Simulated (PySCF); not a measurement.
Here is a job for PySCF.
```python
from pyscf import gto, scf, dft

mol = gto.Mole()
mol.atom = '''
    C     2.45217545   -0.49666884   -0.07643182
    O     1.39178662    0.42523674    0.11330981
    Ge   -0.30753584    0.06533967    0.00945921
    O    -0.96270025   -0.80854969    1.34635662
    O    -1.08660272    1.59885380   -0.03017887
    O    -0.59030639   -0.89662975   -1.39240803
    H     2.35028969   -1.02881569   -1.02236603
    H     2.49237155   -1.22225359    0.73761253
    H     3.36990618    0.09217989   -0.08500675
    H    -1.08082767   -0.30384533    2.14922089
    H    -0.66379146    2.26619619   -0.56764595
    H    -1.35727197   -1.46560639   -1.35255440
'''
mol.basis = 'sto-3g'
mol.verbose = 4
mol.max_memory = 1800
mol.build()

mf = dft.RKS(mol)
mf.xc = 'camb3lyp'
mf = mf.density_fit(auxbasis='def2-universal-jkfit')
mf.kernel()
```

Q: What does this run give for the HOMO energy, Mulliken (on the basis functions themselves) charges in atom order, total energy, nuclear repulsion energy, number of basis functions, HOMO-LUMO gap?

A: 
The HOMO energy comes out as -4.99 eV and the Mulliken (on the basis functions themselves) charges in atom order is C1 -0.14, O2 -0.38, Ge3 1.05, O4 -0.45, O5 -0.45, O6 -0.45, H7 0.08, H8 0.07, H9 0.08, H10 0.19, H11 0.19, H12 0.19. The total energy is -2390.8951 Eh. The nuclear repulsion energy is 552.0125 Eh. The number of basis functions is 49 and the HOMO-LUMO gap comes out as 11.60 eV.

Q: Roughly what does it cost on one core?

A: around 10 core-seconds (rough).
